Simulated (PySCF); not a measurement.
C3H8OSi, SMILES OC1([SiH3])CC1.

Geometry: B3LYP-D3(BJ)/def2-SVP. This is a generated structure with no PubChem entry under its InChIKey; it may be hypothetical. One conformer was computed; it need not be the lowest.

Two levels are set side by side: TDA-PBE/def2-SVPD (PySCF) and TDA-CAM-B3LYP/def2-SVPD (PySCF). Vertical, same geometry. The lowest singlet is HOMO→LUMO 99 % with PBE and HOMO→LUMO 85 % with the other functional; states are paired by order. Differences are taken from unrounded values.

```json
[
 {"quantity": "lowest singlet excitation (eV)", "TDA-CAM-B3LYP": "6.61", "TDA-PBE": "5.64", "TDA-PBE minus TDA-CAM-B3LYP": "-0.98"},
 {"quantity": "lowest triplet excitation (TDA) (eV)", "TDA-CAM-B3LYP": "6.34", "TDA-PBE": "5.45", "TDA-PBE minus TDA-CAM-B3LYP": "-0.89"},
 {"quantity": "first bright state (f over 0.05) (eV)", "TDA-CAM-B3LYP": "7.88", "TDA-PBE": "6.44", "TDA-PBE minus TDA-CAM-B3LYP": "-1.43"},
 {"quantity": "its oscillator strength", "TDA-CAM-B3LYP": "0.07", "TDA-PBE": "0.09", "TDA-PBE minus TDA-CAM-B3LYP": "0.02"}
]
```

Functionals without exact exchange tend to place singlet excitations lower, as here. Differences between two approximate levels are no errors against the true value.

Rough cost on one machine, each run with all the roots and properties that it gave: TDA-CAM-B3LYP against TDA-PBE about 4 times.
